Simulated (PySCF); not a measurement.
ClGaH4O2S, neutral, multiplicity 1. Atoms are numbered in the order given.

```xyz
9

Ga     0.3890    -0.2308     0.0000
Cl    -1.0133    -1.8950     0.0000
O      1.2164     0.2126     1.5352
H      1.0785    -0.4337     2.2392
O      1.2164     0.2126    -1.5352
H      1.0785    -0.4337    -2.2392
S     -1.0066     2.0006     0.0000
H     -0.1738     2.4133    -0.9860
H     -0.1738     2.4133     0.9860
```

Coordinates come from a B3LYP-D3(BJ)/def2-SVP optimisation. The structure was generated by enumeration; whether it is a known compound was not checked. The values are those of a single conformer.

Level of theory: B3LYP/pcSseg-1 (PySCF).

GIAO shieldings, no solvent; atoms alike by connectivity are averaged. δ = σ(ref) − σ: ³⁵Cl against HCl (σ = 933.3 ppm); ¹⁷O against H2O (σ = 333.8 ppm); ¹H against TMS (σ = 31.68 ppm); ³³S against H2S (σ = 695.8 ppm), references at their B3LYP-D3(BJ)/def2-TZVP geometries, non-relativistic (without spin–orbit terms, shifts of atoms bonded to Cl or Br come out too high).

```
nucleus   atoms  count  δ (ppm)
-------  ------  -----  -------
³⁵Cl        Cl2      1      0.5
¹⁷O      O3, O5      2     71.7
¹H       H8, H9      2     3.37
¹H       H4, H6      2     1.91
³³S          S7      1     74.3
```
